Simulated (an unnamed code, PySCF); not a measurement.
Al2(mu-OMe)2(H)4 (C2H10Al2O2), SMILES C[O][AlH2].C[O][AlH2] (of the two monomers; the molecule is their bridged dimer), neutral, multiplicity 1.

Geometry optimised at B3LYP-D3(BJ)/def2-SVP. The isomer is the one that the SMILES or the coordinates give; other isomers of the formula were not compared.

Vertical ionisation energy (IE) and electron affinity (EA) in eV. Rows of orbital energies are one-electron estimates. Where ΔSCF, EOM or ADC give a negative EA the extra electron is unbound and the value depends on the basis.

```tsv
level	IE	EA
−ε(HOMO), −ε(LUMO), M06-2X/def2-TZVP (PySCF)	8.85	-0.11
ΔSCF, PBE0/def2-SVPD (unnamed code), final states of multiplicity 2 and 2	9.40	-0.75
```

Problem. What vertical singlet–triplet gap does ΔSCF give with PBE0/def2-SVPD (unnamed code)? (Estimate from the structure and the level; the computed values follow.)

Solution. 5.80 eV (triplet above singlet where positive).
